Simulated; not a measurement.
Computed with an electronic-structure code on PBE0-D4/def2-TZVP structures; ΔE is electronic, products minus reactants. CCSD(T)/CBS is the MP2 limit (def2-TZVPP, def2-QZVPP) plus CCSD(T) − MP2 in def2-TZVPP, frozen cores. Functionals use def2-TZVPP. B3LYP here is the variant with VWN-RPA as its local correlation; programs differ in this. For Br, Ga outer-core shells are correlated without core-valence functions, which leaves a few kJ/mol of doubt a bond. Scalar relativity is left out up to krypton. Each species was taken in one conformer, which may not be the lowest.

Reaction (cleavage of the Si–Al bond): `[SiH3]C[O][AlH][SiH3]` + `[OH][Ga]([OH])[Br]` → `[OH][Ga]([Br])[O][SiH3]` + `[AlH2][O]C[SiH3]`

```tsv
level	ΔE (kJ/mol)	difference from CCSD(T)/CBS
PBE-D4	-61.7	29.2
PBE0-D4	-72.1	18.8
ωB97X-V	-89.6	1.3
ωB97M-V	-94.5	-3.6
B2PLYP	-96.7	-5.8
PBE	-61.9	29.0
r2SCAN	-83.1	7.8
PBE0	-72.5	18.4
B3LYP	-91.4	-0.5
MP2/def2-TZVPP	-101.0	-10.1
SCS-MP2/def2-TZVPP	-106.0	-15.1
CCSD(T)/def2-TZVPP	-91.7	-0.8
HF/def2-QZVPP	-124.9	-34.0
MP2/def2-QZVPP	-101.5	-10.6
SCS-MP2/def2-QZVPP	-106.3	-15.4
MP2/CBS(def2)	-100.3	-9.4
CCSD(T)/CBS	-90.9	0
```

Largest T1 diagnostic among the species: 0.014.

From PBE to PBE0 (25 % exact exchange), in def2-TZVPP and without D4, ΔE moves by −10.6 kJ/mol. In def2-TZVPP, CCSD(T) changes the Hartree–Fock value by +30.7 kJ/mol (the triples alone add +4.1 kJ/mol) and MP2 changes it by +21.4 kJ/mol.

CCSD(T)/CBS has its own doubt, a few kJ/mol and more with outer-core shells, so smaller differences from it don't rank the levels.

Wall times of runs on species here (6 to 14 atoms): PBE-D4/def2-TZVPP single point (4 runs), 0.7 to 4.4 s each on 2 to 4 threads; CCSD(T)/def2-TZVPP single point (4 runs), 3.8 s to 18 min each on 2 to 4 threads, plus one NVIDIA H100 GPU for one of the runs. They ran on various AMD EPYC and Arm Neoverse processors. The hosts and some GPUs were shared, so the times are rough. The program was a development build.
